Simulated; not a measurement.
Results of a calculation; reference values are marked as such.
All-electron atom: Bk48+ in [Kr] 4d10 4f3.

Code: a radial shooting solver on a logarithmic mesh with Libxc functionals. Model: Dirac Kohn-Sham, PBE, spin-unpolarised, spherical densities, finite nucleus; open shells fill j = l - 1/2 first; Fermi nuclear charge, rms radius 5.82 fm (estimated from 0.836 A^(1/3) + 0.57 fm).

Energy parts (eV):
total: -835050.67
kinetic: 1062765.90
electron-nucleus: -2075011.37
Hartree: 189070.06
exchange-correlation: -11875.26

Orbitals (lengths in bohr, moments of r in powers of bohr; r(max) is where P^2 peaks; r(90%) holds 90 % of the orbital's charge):
orbital  occ.  eigenvalue (eV)      <r^2>    r(max)  <1/r>  r(90%)
1s1/2       2        -133918.7  0.0002249  0.007361  135.0  0.0235
2s1/2       2        -27317.44   0.003281   0.04471  34.58  0.0827
2p1/2       2        -26498.73   0.002229   0.03138  34.61  0.0712
2p3/2       4        -21501.39   0.003386   0.04098  24.24  0.0857
3s1/2       2        -8624.178    0.02104    0.1263  12.58   0.200
3p1/2       2        -8248.144    0.01876    0.1164  12.50   0.192
3p3/2       4        -7065.418    0.02458    0.1351  9.760   0.218
3d3/2       4        -6475.902    0.01829    0.1035  9.642   0.194
3d5/2       6        -6242.913    0.01981    0.1084  9.123   0.201
4s1/2       2        -3680.736    0.08847    0.2734  5.713   0.399
4p1/2       2        -3508.912    0.08642    0.2679  5.626   0.397
4p3/2       4        -3146.154     0.1063    0.2996  4.690   0.438
4d3/2       4        -2878.516    0.09984    0.2837  4.555   0.432
4d5/2       6        -2808.342     0.1053    0.2921  4.375   0.443
4f5/2       3        -2480.897    0.08655    0.2370  4.184   0.412
4f7/2       0        -2459.450    0.08871    0.2403  4.118   0.416

The highest occupied level is 4f5/2 at -2480.9 eV. The density falls to 0.001 e/bohr^3 at r = 0.88 bohr. The electron density at the nucleus is 9.437e+06 e/bohr^3. For comparison, the ionisation energy in NIST's Atomic Spectra Database is 2490 eV (theoretical). In exact Kohn-Sham theory the highest level is minus the ionisation energy, but local and semilocal functionals leave it too shallow, through self-interaction and a potential that decays too fast; potentials with the right tail come closer.

Beside tabulated values, note that spin-unpolarised runs miss the spin-polarisation part of the exchange energy of open shells.

Time and hardware: the calculation behind this took 0.08 s on one thread (processor not recorded).
